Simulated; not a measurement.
Basis-set extrapolation for CH$_{4}$BClS, SMILES `SCBCl` (PBE0-D4/def2-TZVP geometry, frozen core). Multiplicity 1, RHF reference.

```tsv
	def2-TZVPP	def2-QZVPP
HF	-921.995384	-922.022365
MP2 correlation	-0.637294	-0.689800
CCSD(T) correlation	-0.719946	not run
```

Energies in hartree. Use E(X) = E(∞) + A·exp(−7.88·√X) for Hartree–Fock and E(X) = E(∞) + B·X^(−2.97) for correlation, with X = 3 and 4, and add CCSD(T) minus MP2 of the smaller set to the MP2 limit.

What is the CCSD(T) energy at the basis-set limit?

HF limit: -922.022365 + (-0.026981) × 0.13774 = -922.02608. MP2 limit: -0.689800 + (-0.052506) × 0.74074 = -0.72869. Higher-order term: -0.719946 − (-0.637294) = -0.08265. Total: -922.83742 hartree, 320.5 kJ/mol below CCSD(T)/def2-TZVPP.

Wall time of a run on this molecule: PBE0-D4/def2-TZVP vibrational analysis, 2.8 min. It ran on 2 threads of Intel Xeon Platinum 8259CL. Shared host; development build.
